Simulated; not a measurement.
Results of a calculation; reference values are marked as such.
Hs5+, configuration [Rn] 5f14 6d(3/2: 2, 5/2: 0) 7s1 (not the ground configuration). Code: a radial shooting solver on a logarithmic mesh with Libxc functionals. Model: Dirac Kohn-Sham, relativistic LDA (MacDonald-Vosko exchange, VWN5 correlation), spin-unpolarised, spherical densities, finite nucleus; Fermi nuclear charge, rms radius 5.97 fm (estimated from 0.836 A^(1/3) + 0.57 fm).

Normalised radial functions P(r) = r R(r) (large component), r in bohr:

r,6p1/2,6d3/2,7s1/2
0.001563,0.0473,0.0002,0.0697
0.002466,0.0683,0.0005,0.0797
0.003891,0.0996,0.0014,0.0813
0.006189,0.1449,0.0039,0.0646
0.009764,0.1994,0.0107,0.0195
0.01541,0.2403,0.0288,-0.0531
0.02431,0.2038,0.0710,-0.1140
0.03835,0.0086,0.1479,-0.0756
0.0605,-0.2759,0.2220,0.0906
0.09546,-0.2295,0.1469,0.1438
0.1506,0.3199,-0.1651,-0.1324
0.2376,0.2475,-0.2699,-0.1288
0.3749,-0.6030,0.2431,0.2981
0.5915,0.0284,0.3653,-0.1130
0.9408,1.1304,-0.4631,-0.4024
1.484,0.7193,-0.9074,0.4698
2.342,0.1255,-0.5109,0.7857
3.695,0.0043,-0.0897,0.2407
5.83,0.0000,-0.0029,0.0123

6p1/2: eigenvalue -129.78 eV, 4 radial nodes at r = 0.0389, 0.118, 0.270, 0.586 bohr, <r> = 1.10 bohr, 90 % of the charge inside 1.57 bohr. 6d3/2: eigenvalue -60.246 eV, 3 radial nodes at r = 0.121, 0.313, 0.747 bohr, <r> = 1.64 bohr, 90 % of the charge inside 2.38 bohr. 7s1/2: eigenvalue -54.510 eV, 6 radial nodes at r = 0.0112, 0.0483, 0.125, 0.270, 0.552, 1.20 bohr, <r> = 2.20 bohr, 90 % of the charge inside 3.07 bohr.

Run time: the run behind this took 0.23 s on one thread (processor not recorded).
